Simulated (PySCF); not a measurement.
Identify the unknown among the candidates.

All candidates are C2H12Ge2Si.

* Rotational structure: rotational constants A, B, C: 1.957, 0.938, 0.757 GHz [PBE0-D3(BJ)/def2-SVP]
* UV, first state: lowest singlet excitation: 6.82 eV (182 nm, f = 0.174) [TDDFT wB97X-D/def2-SVPD]
* 13C NMR: chemical shifts (computed TMS as zero) by class: 12.2 (1 C), 5.8 (1 C) ppm [GIAO CAM-B3LYP/pcSseg-1]
* UV, strongest line: among the 10 lowest singlet transitions: S3 at 7.03 eV (176 nm, f = 0.276) [TDDFT wB97X-D/def2-SVPD]
* Valence photoelectron: vertical ionisation energy: 9.38 eV [ΔSCF wB97X-D/def2-SVPD]
* NMR, other nuclei: isotropic shieldings of nuclei other than C and H, by class: 445 (1 Si), 1518 (1 Ge), 1678 (1 Ge) ppm [GIAO CAM-B3LYP/pcSseg-1]
* XPS: Si2p3/2 106.4, C1s 290.2, C1s 290.7, Si1s 1846.1 eV [ΔSCF SCAN, pcX-2 on the ionised atom, pcseg-1 elsewhere, spin-free X2C, 2p3/2 from a spin–orbit splitting computed afterwards within the 2p shell]
* Triplet: lowest triplet excitation (Tamm–Dancoff): 6.02 eV [TDA wB97X-D/def2-SVPD]

The electronic properties come from PySCF, for the isolated species, density fitting. Levels stand in brackets. The structure is a single PBE0-D3(BJ)/def2-SVP conformer in the gas phase; no vibrational or solvent corrections. The calculation (core ionisation apart) is non-relativistic and has no spin–orbit coupling, an omission that weighs most on germanium. NMR classes are plain means over equivalent atoms (diastereotopic ones count apart unless rotation or inversion swaps them), as if these changed places fast.

Problem. Which candidate is it?
A. `C[CH2][GeH2][GeH2][SiH3]`
B. `C[Si](C)([GeH3])[GeH3]`
C. `[CH3][Ge@@H]([GeH3])[CH2][SiH3]`

Solution. A. It is `C[CH2][GeH2][GeH2][SiH3]`. Numbering: `[CH3:1][CH2:2][GeH2:3][GeH2:4][SiH3:5]`. 2 carbons fall into 2 classes; from least to most shielded: methyl carbon [C1] (12.2 ppm), sp3 carbon bound to germanium [C2] (5.8 ppm). The other shieldings belong to: 445 ppm, SiH3 silicon [Si5]; 1518 ppm, germanium bonded to C, Ge and 2 H [Ge3]; 1678 ppm, germanium bonded to Ge, Si and 2 H [Ge4]. The core levels belong to: Si2p3/2 106.4 eV, SiH3 silicon [Si5]; C1s 290.2 eV, sp3 carbon bound to germanium [C2]; C1s 290.7 eV, methyl carbon [C1]; Si1s 1846.1 eV, SiH3 silicon [Si5]. No core level of Ge was computed. The first electron is taken from the HOMO, whose largest Löwdin shares are 0.32 on the germanium bonded to Ge, Si and 2 H, 0.25 on the germanium bonded to C, Ge and 2 H, 0.15 on the SiH3 silicon and 0.06 on the sp3 carbon bound to germanium. The optimised geometry has point group C1 and is an asymmetric top. NMR values of atoms bound to Ge lack the spin–orbit term that these neighbours bring.

The others, at the same levels:
- `C[Si](C)([GeH3])[GeH3]` fails: its computed core binding energies are Si2p3/2 106.0, C1s 290.1 (×2), Si1s 1845.7 eV, rotational constant A is 1.804 GHz (against 1.957 GHz) and smallest rotational constant is 0.646 GHz (against 0.757 GHz).
- `[CH3][Ge@@H]([GeH3])[CH2][SiH3]` fails: its computed core binding energies are Si2p3/2 106.5, C1s 289.8, C1s 290.1, Si1s 1846.3 eV and rotational constant A is 1.826 GHz (against 1.957 GHz).

Each candidate is one conformer, not necessarily the lowest. The conformers computed, where there is a choice (atom-mapped SMILES and torsion angles):
- `[CH3:1][CH2:2][GeH2:3][GeH2:4][SiH3:5]`: C1–C2–Ge3–Ge4 57°, C2–Ge3–Ge4–Si5 43°
- `[CH3:1][Ge@@H:2]([GeH3:3])[CH2:4][SiH3:5]`: C1–Ge2–C4–Si5 -58°

Timing: 8 timed runs behind this (inputs of 17 atoms) took 33 s to 2.9 min of wall time each (median 64 s), on one thread of Arm Neoverse V1 (where recorded). Among them: CAM-B3LYP/pcSseg-1 NMR shielding, 39 s; PBE0-D3(BJ)/def2-SVP geometry optimisation (3 runs), 73 s to 2.4 min each; TDDFT wB97X-D/def2-SVPD, 2.9 min. Each time covers all that its run computed. Some hosts were shared, so the times are rough.
